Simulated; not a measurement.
Mulliken charges of CH$_{3}$BClFO, SMILES `BOC(F)Cl` from B3LYP/def2-TZVPP (PBE0-D4/def2-TZVP geometry).

```
atom   x (Å)   y (Å)   z (Å)  charge (e)
  B1  -0.347   1.331   0.186       0.041
  O2   0.557   0.331   0.330      -0.200
  C3   0.266  -0.953  -0.052       0.293
  F4   0.501  -1.765   0.991      -0.175
 Cl5   1.312  -1.435  -1.399      -0.107
  H6  -1.424   1.090  -0.282       0.014
  H7  -0.002   2.412   0.546       0.038
  H8  -0.771  -1.069  -0.376       0.097
```

By hand: the dipole of these point charges (1 e Å = 4.8032 D).

Σ q r = (-0.371, 0.175, -0.117) e Å, of length 0.427 e Å = 2.05 D.

How does the dipole of the full density compare? (Estimate.)

The calculation gave: (-0.330, 0.122, -0.085) e Å, 1.74 D; the point charges give 1.18 times that, at 5° from its direction.

Point charges leave out the atoms' own dipoles, such as those of lone pairs, and Mulliken's split depends on the basis, so the two needn't agree.

B3LYP here is the variant with VWN-RPA as its local correlation; programs differ in this.

Wall times of runs on this molecule (8 atoms): PBE0-D4/def2-TZVPP single point, 4 s; PBE0-D4/def2-TZVP relaxation, 54 s; PBE0-D4/def2-TZVP vibrational analysis, 2.7 min. They ran on 2 threads of Arm Neoverse V1. The hosts were shared, and the program was a development build.
